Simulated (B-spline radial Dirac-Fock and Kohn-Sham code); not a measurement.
## Magnetic form factor of the 4f shell of Am³⁸⁺

System: Am³⁸⁺ in the configuration [Kr] 4d10 4f11.

Calculated with a B-spline atomic structure program, using Dirac-Fock densities. ⟨j_K⟩ is the integral of the 4f radial density with the spherical Bessel function j_K(4πsr), s = sin θ/λ.

Hund's rules give S = 3/2, L = 6, J = 15/2 for 4f11, so g = 1.200, and the dipole approximation is F = ⟨j0⟩ + C₂⟨j2⟩ with C₂ = (2 − g)/g = 0.667.

```csv
s (Å⁻¹),⟨j0⟩,⟨j2⟩,⟨j4⟩,⟨j6⟩,F (dipole)
0,1.0000,0.0000,0.0000,0.0000,1.0000
0.05,0.9980,0.0008,0.0000,0.0000,0.9985
0.1,0.9919,0.0032,0.0000,0.0000,0.9941
0.15,0.9820,0.0072,0.0000,0.0000,0.9868
0.2,0.9681,0.0127,0.0001,0.0000,0.9766
0.25,0.9507,0.0195,0.0002,0.0000,0.9637
0.3,0.9297,0.0277,0.0003,0.0000,0.9482
0.35,0.9056,0.0370,0.0006,0.0000,0.9302
0.4,0.8784,0.0473,0.0010,0.0000,0.9100
0.45,0.8486,0.0585,0.0015,0.0000,0.8876
0.5,0.8165,0.0703,0.0022,0.0000,0.8633
0.6,0.7464,0.0953,0.0044,0.0001,0.8100
0.7,0.6710,0.1209,0.0076,0.0003,0.7516
0.8,0.5930,0.1456,0.0119,0.0006,0.6901
0.9,0.5147,0.1684,0.0176,0.0012,0.6270
1,0.4386,0.1882,0.0244,0.0020,0.5640
1.1,0.3662,0.2044,0.0322,0.0032,0.5024
1.2,0.2991,0.2165,0.0409,0.0048,0.4434
1.4,0.1841,0.2281,0.0597,0.0094,0.3362
1.6,0.0966,0.2244,0.0782,0.0160,0.2463
```

Radial moments of the shell: ⟨r²⟩ = 0.1098, ⟨r⁴⟩ = 0.01967, ⟨r⁶⟩ = 0.005254 in powers of bohr.
